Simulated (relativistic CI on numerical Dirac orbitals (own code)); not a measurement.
Computed by Dirac-Coulomb-Breit CI, orbitals from a KLI potential per configuration, a model potential for QED, unscaled Slater integrals (own radial code, finite nucleus).

The strongest absorption lines from the ground level of an ion, among the configurations computed and to levels below about 3240 eV (vacuum wavelength in Å, gf): 4.0184 (0.19), 4.0249 (0.2), 11.173 (0.95), 11.645 (0.95), 22.820 (0.56), 22.871 (0.83), 23.000 (0.8), 23.014 (0.46).

Which ion is it?
A. Cf78+
B. Rn64+
C. Rn66+
D. Hg60+

C. Rn66+ has 20 electrons and the ground level 3s²3p⁶3d² ³F2; the strongest line goes to 3s²3p⁵3d³ ³F°2. The pattern of lines fixes the number of electrons, and along that sequence the line energies rise steadily with the charge (about as its square where n changes within one kind of shell, about linearly where n is kept but much faster in heavy ions where fine structure, which grows about as Z⁴, sets the gap, and irregularly where shells cross), which fixes Z. Configurations outside the model, such as inner-shell arrays, can give stronger lines. At this charge energies of transitions that change n are usually good to better than 1 %, and those within a shell (Δn = 0) to a few per cent.

LS names give the leading component of a level, which can be under half, so a name can repeat, a term be missing and a line seem to break the LS rules.

Timing: the run behind this took 0.9 s (wall time) on one thread of Intel Xeon 6975P-C (Granite Rapids). The host was shared with other jobs, which can slow a run.
